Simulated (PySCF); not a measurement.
BaCl, doublet, geometry from GFN2-xTB (such geometries of metal compounds can be far from the true shape) (the spin is typed, not shown lowest) (core potentials on Ba), atoms displaced at random by about 0.03 Å a coordinate.

PySCF was given this input:
```python
from pyscf import gto, scf, dft

mol = gto.M(
    atom='''
Ba    0.00924983   -0.03159192   -0.62044728
Cl   -0.02901953    0.00760074    1.94146643
''',
    basis='def2-svp',
    ecp={'Ba': 'def2-svp'},
    spin=1,
    verbose=3,
)

mf = dft.UKS(mol)
mf.xc = 'r2scan'
mf.kernel()
g = mf.nuc_grad_method()
grad = g.kernel()
```

Problem. Give the dipole moment at the level R2SCAN/def2-SVP, gradient run with PySCF.

Solution. 4.35 D

Problem. Estimate the total energy that R2SCAN/def2-SVP, gradient returns for this input.

Solution. -485.5604 Eh

These values belong to the state on which the SCF converged, which isn't shown to be the lowest.
